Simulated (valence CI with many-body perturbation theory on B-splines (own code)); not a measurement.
Energy levels of Cn29+

Level of theory: valence CI with perturbative core correlation (CI+MBPT): five valence electrons over a frozen Dirac-Fock core [Xe] 4f14 5d10, a basis of 7 s, 7 p, 7 d, 7 f, 4 g, 2 h functions for each j, with the one-electron correlation potential Σ1 (screened to all orders), the two-electron term Σ2, the three-electron term Σ3, Breit, model QED; selected single and double excitations, second order for the rest, scaled by the run's own slope (own B-spline code, finite nucleus).

No measured spectrum was set against this ion. As an estimate, large intervals hold to a few tenths of a per cent, small ones and those within an open d or f shell to about a per cent. Among the levels kept, up to 890 cm⁻¹ of a level comes from second order outside the variational space, and about a tenth of that is noise between levels of different J, which matters for small intervals. The start configuration was taken from a lighter ion of the sequence.

Levels 136 to 180 of 207, with energies above the lowest level, (5f5/2^5) J=5/2. "Leading %" is the weight of the configuration and term that name the level; weights of strongly mixed levels are sums over their largest components and can fall short. In the jj column 3d3/2^4 stands for four electrons in 3d with j = 3/2. Lifetimes count E1, E2, E3, M1 and M2 decay at the calculated energies, and are blank where another channel may lead or the interval is too uncertain; long ones can be off by a factor of two.

| No. | Configuration | Term | J | E (eV) | Leading % | Lifetime | Second component | Leading jj |
| --- | --- | --- | --- | --- | --- | --- | --- | --- |
| 136 | 5f⁵ | ⁶H° | 13/2 | 22.433 | 24 | 59.8 μs | 16 % 5f⁵ ⁴I° | 5f5/2^3 5f7/2^2 (51 %) |
| 137 | 5f⁴6s | ⁴F | 5/2 | 22.490 | 31 | 4.41 μs | 25 % 5f⁴6s ⁴G | 5f5/2^2 5f7/2^2 6s (96 %) |
| 138 | 5f⁴6s | ²P | 1/2 | 22.497 | 50 | 3.25 μs | 22 % 5f⁴6s ⁴P | 5f5/2^2 5f7/2^2 6s (91 %) |
| 139 | 5f⁵ | ⁴G° | 9/2 | 22.535 | 17 | 4.46 μs | 14 % 5f⁵ ²H° | 5f5/2^3 5f7/2^2 (50 %) |
| 140 | 5f⁴6s | ²H | 9/2 | 22.550 | 33 | 8.35 μs | 18 % 5f⁴6s ⁴H | 5f5/2^2 5f7/2^2 6s (84 %) |
| 141 | 5f⁴6s | ²G | 9/2 | 22.621 | 27 | 12.1 μs | 12 % 5f⁴6s ⁴G | 5f5/2^2 5f7/2^2 6s (81 %) |
| 142 | 5f⁴6s | ²F | 7/2 | 22.624 | 26 | 6.18 μs | 14 % 5f⁴6s ⁴F | 5f5/2^2 5f7/2^2 6s (88 %) |
| 143 | 5f⁵ | ⁶P° | 7/2 | 22.652 | 33 | 4.50 μs | 20 % 5f⁵ ²G° | 5f5/2^3 5f7/2^2 (63 %) |
| 144 | 5f⁴6s | ²I | 13/2 | 22.658 | 22 | 8.27 μs | 22 % 5f⁴6s ⁴H | 5f5/2^2 5f7/2^2 6s (79 %) |
| 145 | 5f⁴6s | ⁴I | 15/2 | 22.669 | 39 | 16.9 μs | 22 % 5f⁴6s ²L | 5f5/2^2 5f7/2^2 6s (96 %) |
| 146 | 5f⁴6s | ²I | 11/2 | 22.708 | 29 | 27.2 μs | 16 % 5f⁴6s ²H | 5f5/2^2 5f7/2^2 6s (84 %) |
| 147 | 5f⁵ | ⁴I° | 11/2 | 22.837 | 27 | 23.0 μs | 19 % 5f⁵ ⁶H° | 5f5/2^2 5f7/2^3 (68 %) |
| 148 | 5f³6s² | ²H° | 9/2 | 22.896 | 24 | 14.1 μs | 15 % 5f³6s² ²G° | 5f5/2^2 5f7/2 6s^2 (54 %) |
| 149 | 5f⁵ | ⁶H° | 15/2 | 23.131 | 35 | 65.3 μs | 20 % 5f⁵ ⁴M° | 5f5/2^2 5f7/2^3 (83 %) |
| 150 | 5f⁴6s | ⁴G | 5/2 | 23.154 | 25 | 12.1 μs | 22 % 5f⁴6s ⁴F | 5f5/2^2 5f7/2^2 6s (92 %) |
| 151 | 5f⁴6s | ⁴H | 9/2 | 23.207 | 24 | 17.1 μs | 23 % 5f⁴6s ⁴F | 5f5/2^2 5f7/2^2 6s (92 %) |
| 152 | 5f⁴6s | ²K | 13/2 | 23.234 | 24 | 12.5 μs | 21 % 5f⁴6s ⁴H | 5f5/2^2 5f7/2^2 6s (94 %) |
| 153 | 5f⁴6s | ⁴G | 7/2 | 23.293 | 26 | 6.23 μs | 17 % 5f⁴6s ⁴H | 5f5/2^2 5f7/2^2 6s (89 %) |
| 154 | 5f⁴6s | ⁴M | 21/2 | 23.313 | 56 | 88.5 μs | 44 % 5f⁴6s ²N | 5f5/2^2 5f7/2^2 6s (92 %) |
| 155 | 5f⁴6s | ²I | 11/2 | 23.556 | 36 | 16.5 μs | 22 % 5f⁴6s ⁴I | 5f5/2^2 5f7/2^2 6s (90 %) |
| 156 | 5f⁵ | ⁴K° | 17/2 | 23.710 | 51 | 46.9 μs | 20 % 5f⁵ ²L° | 5f5/2^3 5f7/2^2 (54 %) |
| 157 | 5f⁵ | ²K° | 13/2 | 23.892 | 20 | 18.5 μs | 16 % 5f⁵ ⁶H° | 5f5/2^2 5f7/2^3 (45 %) |
| 158 | 5f⁴6s | ²F | 7/2 | 23.893 | 23 | 10.2 μs | 21 % 5f⁴6s ⁶D | 5f5/2^2 5f7/2^2 6s (82 %) |
| 159 | 5f⁴6s | ²K | 13/2 | 23.941 | 35 | 12.9 μs | 20 % 5f⁴6s ²I | 5f5/2^2 5f7/2^2 6s (87 %) |
| 160 | 5f⁴6s | ⁴H | 11/2 | 23.950 | 24 | 11.0 μs | 14 % 5f⁴6s ⁶G | 5f5/2^2 5f7/2^2 6s (60 %) |
| 161 | 5f⁵ | ⁴G° | 5/2 | 23.999 | 34 | 16.4 μs | 32 % 5f⁵ ⁴F° | 5f5/2^2 5f7/2^3 (88 %) |
| 162 | 5f⁵ | ²H° | 11/2 | 24.126 | 21 | 31.0 μs | 19 % 5f⁵ ⁴H° | 5f5/2^3 5f7/2^2 (56 %) |
| 163 | 5f⁵ | ⁴H° | 7/2 | 24.191 | 30 | 25.7 μs | 22 % 5f⁵ ⁶F° | 5f5/2^2 5f7/2^3 (79 %) |
| 164 | 5f⁵ | ²G° | 9/2 | 24.393 | 32 | 25.7 μs | 18 % 5f⁵ ⁴H° | 5f5/2^2 5f7/2^3 (54 %) |
| 165 | 5f⁴6s | ²D | 5/2 | 24.436 | 27 | 6.84 μs | 26 % 5f⁴6s ⁶D | 5f5/2^2 5f7/2^2 6s (72 %) |
| 166 | 5f⁴6s | ²N | 19/2 | 24.487 | 56 | 49.5 μs | 33 % 5f⁴6s ²M | 5f5/2^2 5f7/2^2 6s (96 %) |
| 167 | 5f⁴6s | ⁴G | 7/2 | 24.554 | 37 | 12.7 μs | 19 % 5f⁴6s ⁴F | 5f5/2^2 5f7/2^2 6s (92 %) |
| 168 | 5f⁴6s | ⁴G | 9/2 | 24.605 | 39 | 6.49 μs | 11 % 5f⁴6s ²G | 5f5/2^2 5f7/2^2 6s (90 %) |
| 169 | 5f⁴6s | ²H | 11/2 | 24.621 | 35 | 4.54 μs | 23 % 5f⁴6s ²I | 5f5/2^2 5f7/2^2 6s (87 %) |
| 170 | 5f⁵ | ⁴K° | 15/2 | 24.685 | 35 | 18.4 μs | 19 % 5f⁵ ⁴I° | 5f5/2^2 5f7/2^3 (55 %) |
| 171 | 5f⁵ | ²H° | 9/2 | 24.704 | 24 | 20.4 μs | 20 % 5f⁵ ⁴G° | 5f5/2^3 5f7/2^2 (48 %) |
| 172 | 5f⁵ | ⁴M° | 19/2 | 24.972 | 58 | 75.7 μs | 25 % 5f⁵ ²M° | 5f5/2^2 5f7/2^3 (96 %) |
| 173 | 5f⁵ | ⁴K° | 17/2 | 25.014 | 34 | 21.9 μs | 19 % 5f⁵ ⁴M° | 5f5/2^2 5f7/2^3 (66 %) |
| 174 | 5f⁴6s | ⁴K | 11/2 | 25.017 | 36 | 17.4 μs | 25 % 5f⁴6s ⁴G | 5f5/2^2 5f7/2^2 6s (96 %) |
| 175 | 5f⁵ | ⁴D° | 3/2 | 25.075 | 34 | 14.6 μs | 16 % 5f⁵ ²P° | 5f5/2^2 5f7/2^3 (75 %) |
| 176 | 5f⁴6s | ²F | 7/2 | 25.081 | 20 | 3.95 μs | 19 % 5f⁴6s ⁴H | 5f5/2^2 5f7/2^2 6s (85 %) |
| 177 | 5f⁴6s | ⁴I | 9/2 | 25.124 | 23 | 4.55 μs | 18 % 5f⁴6s ⁴F | 5f5/2^2 5f7/2^2 6s (85 %) |
| 178 | 5f⁴6s | ⁴G | 5/2 | 25.195 | 46 | 4.26 μs | 22 % 5f⁴6s ²F | 5f5/2^2 5f7/2^2 6s (87 %) |
| 179 | 5f⁵ | ⁴D° | 7/2 | 25.208 | 28 | 24.6 μs | 24 % 5f⁵ ⁴F° | 5f5/2^3 5f7/2^2 (48 %) |
| 180 | 5f⁴6s | ⁴K | 15/2 | 25.216 | 55 | 12.8 μs | 25 % 5f⁴6s ⁴I | 5f5/2^2 5f7/2^2 6s (92 %) |

Where two levels of one J and parity lie close, their mixing, g and order are uncertain.

Timing: the run behind this needed 22 min of wall time on one thread of Intel Xeon at 2.3 GHz. The host was shared with other jobs, which can slow a run.
